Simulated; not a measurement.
Mulliken charges of C2H4BFO2 (`OC1COB1F`) from ωB97M-V/def2-TZVPP (PBE0-D4/def2-TZVP geometry).

```
atom   x (Å)   y (Å)   z (Å)  charge (e)
  O1  -1.298  -0.995   0.584      -0.300
  C2  -0.443  -0.289  -0.274      -0.094
  C3   1.040  -0.144   0.131       0.003
  O4   0.995   1.316   0.160      -0.291
  B5  -0.343   1.285  -0.086       0.445
  F6  -1.139   2.327  -0.129      -0.253
  H7  -1.222  -1.935   0.399       0.169
  H8  -0.546  -0.602  -1.320       0.113
  H9   1.787  -0.479  -0.591       0.097
 H10   1.253  -0.535   1.127       0.110
```

Task: By hand: the dipole of these point charges (1 e Å = 4.8032 D).

Result: Σ q r = (0.323, -0.575, -0.216) e Å, of length 0.694 e Å = 3.33 D.

Task: How does the dipole of the full density compare? (An estimate is asked.)

Result: Computed: (0.188, -0.650, -0.226) e Å, 3.43 D; the point charges give 0.97 times that, at 13° from its direction.

Point charges leave out the atoms' own dipoles, such as those of lone pairs, and Mulliken's split depends on the basis, so the close match here is no proof of good charges.

Wall times of runs on this molecule (10 atoms): PBE0-D4/def2-TZVPP single point, 1.6 s; wB97M-V/def2-TZVPP single point, 5.5 s; PBE0-D4/def2-TZVP relaxation, 12 s. They ran on 4 threads of Intel Xeon 6975P-C. The hosts were shared with other jobs. The program was a development build.
